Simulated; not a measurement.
Zn(CCH)2 (C₄H₂Zn). Charge 0, multiplicity 1. Geometry r2SCAN-D4/def2-SVP, basis def2-TZVP.

Cartesian coordinates in Å:
```
Zn -0.0057 -0.0037 0.0010
C -0.2817 0.8601 1.6245
C -0.4594 1.4307 2.6928
H -0.6167 1.9323 3.6325
C 0.2739 -0.8654 -1.6230
C 0.4613 -1.4287 -2.6935
H 0.6283 -1.9253 -3.6342
```

| run | HOMO (eV) | LUMO (eV) |
| --- | --- | --- |
| A | -10.51 | 1.62 |
| B | -8.00 | -1.15 |
| C | -7.07 | -2.25 |
| D | -6.66 | -1.90 |
| E | -6.84 | -1.99 |
| F | -7.48 | -1.46 |

The runs used BLYP, HF, LDA (SPW92), PBE, PBE0, r2SCANh. Estimate which is which.

A HF (100 % exact exchange); B PBE0 (25 % exact exchange); C LDA (SPW92) (0 % exact exchange); D BLYP (0 % exact exchange); E PBE (0 % exact exchange); F r2SCANh (10 % exact exchange). Exact exchange lowers occupied and raises empty levels; among semilocal functionals meta-GGAs tend to open the gap a little, and such runs are hard to tell apart. The gap grows from 4.76 eV (BLYP) to 12.13 eV (HF).

Timing: 6 timed runs behind this (inputs of 7 atoms) took 0.9 to 3.5 s of wall time each (median 1.6 s), on 4 threads of Arm Neoverse V2. Launch command: `dft run in.yaml --threads 4 --pin off --events-out ev --progress --plain --max-ram 3916MiB`. The hosts were shared, and the program was a development build.
